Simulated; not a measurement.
Effect of the nuclear size on neutral flerovium, [Rn] 5f14 6d10 7s2 7p2. Method: Dirac Kohn-Sham, exchange-only LDA, spin-unpolarised, spherical densities, finite nucleus; open shells fill j = l - 1/2 first; Fermi nuclear charge, rms radius 6.1 fm; computed with a radial shooting solver on a logarithmic mesh with Libxc functionals. The rms radius is varied about that value; shifts are against it.

| rms radius (fm) | total energy shift (eV) | density at nucleus (e/bohr^3) | 1s1/2 shift (meV) | 2s1/2 shift (meV) | 5p1/2 shift (meV) | 6s1/2 shift (meV) | 6p1/2 shift (meV) | 7s1/2 shift (meV) | 7p1/2 shift (meV) |
|---|---|---|---|---|---|---|---|---|---|
| 5.0355 | -1090 | 5.035e+07 | -384000 | -84000 | -336 | -438 | -61.6 | -50.0 | 1.31 |
| 5.8839 | -225 | 4.327e+07 | -79200 | -17300 | -69.5 | -90.2 | -12.8 | -10.3 | 0.268 |
| 6.1036 | 0 | 4.175e+07 | 0.000 | 0.000 | 0.000 | 0.000 | 0.000 | 0.000 | 0.000 |
| 6.36 | 263 | 4.011e+07 | 92600 | 20200 | 81.4 | 105 | 15.0 | 12.0 | -0.312 |
| 7.4403 | 1370 | 3.442e+07 | 484000 | 105000 | 428 | 549 | 78.6 | 62.4 | -1.61 |

Slopes of the eigenvalues against <r^2> in GHz/fm^2, as finite differences over the two radii next to the reference (eigenvalue slopes, not the field-shift constants of lines): 1s1/2 7120000, 2s1/2 1560000, 5p1/2 6260, 6s1/2 8110, 6p1/2 1150, 7s1/2 924, 7p1/2 -24.0.

Cost: 5 timed runs behind this took 0.23 s of wall time each, on one thread (processor not recorded).
